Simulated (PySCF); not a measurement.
# Unknowns

Theory: shieldings: GIAO PBE0/pcSseg-1, geometry from GFN2-xTB, in PySCF 2.14 (no relativistic terms, gas phase, single conformer, rapidly exchanging positions averaged).

Chemical shifts δ = σref − σ; 1H (σref 31.72), 13C (σref 186.93) vs TMS, all at this level. Splittings of carbon signals by F and P are missing where no couplings were computed. Where no couplings were computed, multiplicities follow the n + 1 count of equivalent neighbours, and m marks all less simple cases (inequivalent or close neighbours, rings, F or P nearby). Shifts are as computed. Against solution values, carbons near 30 ppm lie about +3 ppm off and those near 130 ppm about +5 ppm. Of 1309 compounds with measured shifts, 239 miss one by over three times the rms of a fit or turn the order of signals round; such compounds aren't used in these exercises.

Problem. C7H7F. 1H NMR (600 MHz, computed): δ 5.03 (m, 1H), 3.15 (m, 1H), 2.43 (m, 1H), 1.79 (d, 1H), 1.27 (d, 3H). 13C{1H} NMR (computed): δ 163.1, 119.3, 85.3, 79.4, 45.1, 39.2, 21.0. Identify the compound.

Solution. SMILES C#C[C@@H]1C(F)=C[C@H]1C. Rings plus π bonds: 4 (1 ring in the answer). 7 carbon signals for 7 carbons: no two carbons are equivalent. Carbon types of the structure: 2 × C, 4 × CH, 1 × CH3, which accounts for all hydrogens. δC 163.1: fully substituted alkene carbon; as expected for a trigonal carbon in a double bond. δC 119.3: alkene CH; the olefinic region. δC 85.3: alkyne carbon; the triple bond shields along its axis, which puts it between sp3 and sp2 carbons. δC 79.4: terminal alkyne carbon; sp carbons lie upfield of alkene carbons because the cylindrical π system leaves one tensor component strongly shielded.

The data come from this structure; uniqueness wasn't tested.

Problem. C4H7FO2Si2. 1H NMR (500 MHz, computed): δ 8.16 (s, 1H), 5.45 (m, 1H), 5.34 (m, 1H), 5.01 (m, 1H), 2.01 (s, 3H). 13C{1H} NMR (computed): δ 187.9, 166.6, 154.4, 15.4. What is it?

Solution. `CC1=C(F)[SiH2][Si@H]1OC=O`. The formula gives 3 degrees of unsaturation (1 ring in the answer). 4 carbon signals for 4 carbons: no two carbons are equivalent. Carbon types of the structure: 2 × C, 1 × CH, 1 × CH3, leaving 3 H on heteroatoms. δC 187.9, 154.4: fully substituted alkene carbon. δC 166.6: carbonyl carbon. δC 15.4: allylic methyl carbon; saturated and bonded to C and H only. δH 2.01: hydrogen on an allylic methyl carbon; allylic position.

The shifts were computed for this structure.

Run times: of two timed runs behind this (PBE0/pcSseg-1 NMR shielding; inputs of 15 to 16 atoms), the shorter took 50 s of wall time and the longer 82 s, on one thread of Arm Neoverse N1. The hosts were shared with other jobs, which can slow a run.
